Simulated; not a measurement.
Values are calculated unless marked as measured or tabulated.
The moscovium ion Mc2+ is in [Rn] 5f14 6d10 7s2 7p1. Level of theory: scalar-relativistic Kohn-Sham, r2SCAN, spin-polarised, spherical densities, finite nucleus; meta-GGA in the generalised Kohn-Sham scheme; Fermi nuclear charge, rms radius of each element as measured or else 0.836 A^(1/3) + 0.57 fm (a radial shooting solver on a logarithmic mesh with Libxc functionals). Open shells are filled with parallel spins first. One electron is removed from 6d, 6p, 7p, 7s in turn, with full relaxation. Which removal costs least, and what does each cost?

Answer. 7p 21.665 eV; 7s 38.915 eV; 6d 44.920 eV; 6p 111.57 eV. The 7p electron leaves first.

Run times: 5 timed runs behind this took 0.26 to 0.27 s of wall time each (median 0.26 s), on one thread (processor not recorded).
